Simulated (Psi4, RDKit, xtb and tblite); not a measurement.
Torsional profile of SMILES CCCS (C3H8S). Scanned: dihedral C1–C2–C3–S4 and dihedral C2–C3–S4–H12; all other coordinates were relaxed at GFN2-xTB. Points at φ and −φ are mirror images. Heavy atoms are numbered in the order of the SMILES CCCS, hydrogens after them in the order of the atoms that carry them; the mirror image has the same energies with the sign of each dihedral reversed.

- GFN2-xTB (xtb and tblite)
- MMFF94 // GFN2-xTB (RDKit)
- PBE/def2-SVP // GFN2-xTB (Psi4)
- PBE-D3(BJ)/def2-SVP // GFN2-xTB (Psi4)
- UFF // GFN2-xTB (RDKit)

Energies in kcal/mol at chosen points (x: dihedral C1–C2–C3–S4 (°); y: dihedral C2–C3–S4–H12 (°)), relative to x = 180, y = 180:

```tsv
method	(120, 150)	(-30, -90)	(-90, 60)	(0, -90)	(-150, 60)	(30, 0)	(0, 180)
GFN2-xTB	2.8	1.6	-0.3	3.5	0.1	4.1	4.4
MMFF94	4.6	3.9	0.9	6.3	1.5	5.4	7.6
PBE/def2-SVP	4.2	2.2	0.7	4.8	1.3	5.1	5.4
PBE-D3(BJ)/def2-SVP	4.2	1.9	0.4	4.5	1.2	4.7	5.1
UFF	5.2	6.2	2.5	9.0	2.7	13.4	8.8
```
